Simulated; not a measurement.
[Cr(C6H5Me)2]+ (C14H16Cr⁺). The state is a quartet with charge 1. Geometry PBE-D4/def2-SVP; atoms count from 1.

```xyz
31

Cr   -0.001   -0.001   -0.001
C    -0.917   -0.806    2.033
C    -0.830   -2.109    2.770
C     0.040    0.229    2.221
C    -0.139    1.535    1.628
C    -1.288    1.819    0.850
C    -2.089    0.729    0.444
C    -1.893   -0.582    1.020
H    -1.477   -2.071    3.673
H    -1.186   -2.956    2.152
H     0.200   -2.321    3.114
H     0.896    0.064    2.892
H     0.584    2.329    1.862
H    -1.472    2.831    0.463
H    -2.913    0.878   -0.269
H    -2.576   -1.395    0.734
C     0.919    0.808   -2.030
C     0.838    2.112   -2.767
C     1.892    0.579   -1.015
C     2.083   -0.734   -0.441
C     1.281   -1.822   -0.853
C     0.135   -1.532   -1.632
C    -0.040   -0.224   -2.223
H     1.426    2.045   -3.708
H    -0.202    2.362   -3.049
H     1.263    2.946   -2.175
H     2.580    1.388   -0.728
H     2.908   -0.888    0.270
H     1.462   -2.836   -0.470
H    -0.591   -2.323   -1.870
H    -0.895   -0.055   -2.894
```

Single mean-field runs in def2-TZVP are fitted with def2-universal-jkfit. The charge 1 quartet is spin-contaminated (final ⟨S²⟩ up to 3.90, 3.75 for a pure state). At PBE0-D4/def2-TZVP a doublet of charge 1 lies 0.76 eV below the quartet, each at its own geometry.

Problem. Estimate the Mulliken populations of the heavy atoms from the PBE0/def2-TZVP orbitals of the program.

Solution. 
```csv
atom,charge (e),spin (α − β),d electrons
Cr1,0.14,3.33,4.92
C2,0.23,0.07,–
C3,-0.46,0.00,–
C4,-0.18,-0.08,–
C5,-0.12,-0.11,–
C6,-0.07,0.11,–
C7,-0.12,-0.10,–
C8,-0.18,-0.09,–
C17,0.23,0.07,–
C18,-0.46,0.00,–
C19,-0.18,-0.09,–
C20,-0.12,-0.10,–
C21,-0.07,0.11,–
C22,-0.12,-0.11,–
C23,-0.18,-0.08,–
```
Mulliken values depend strongly on the basis.

Problem. Where does the spin sit?

Solution. Summed by element: Cr 3.33, C -0.41, H 0.07, of 3 unpaired in all. Largest on single atoms: Cr1 3.33, C5 -0.11, C21 0.11.

Problem. And the Mayer bond orders between heavy atoms (over 0.3)?

Solution. Cr1–C4 0.39 (2.23 Å); Cr1–C5 0.35 (2.24 Å); Cr1–C7 0.33 (2.26 Å); Cr1–C8 0.40 (2.23 Å); Cr1–C19 0.40 (2.22 Å); Cr1–C20 0.34 (2.25 Å); Cr1–C22 0.35 (2.24 Å); Cr1–C23 0.39 (2.23 Å); C2–C3 0.98 (1.50 Å); C2–C4 1.23 (1.42 Å); C2–C8 1.21 (1.42 Å); C4–C5 1.13 (1.45 Å); C5–C6 1.26 (1.42 Å); C6–C7 1.28 (1.41 Å); C7–C8 1.13 (1.45 Å); C17–C18 0.98 (1.50 Å); C17–C19 1.21 (1.42 Å); C17–C23 1.23 (1.42 Å); C19–C20 1.13 (1.45 Å); C20–C21 1.28 (1.41 Å); C21–C22 1.26 (1.42 Å); C22–C23 1.13 (1.45 Å).
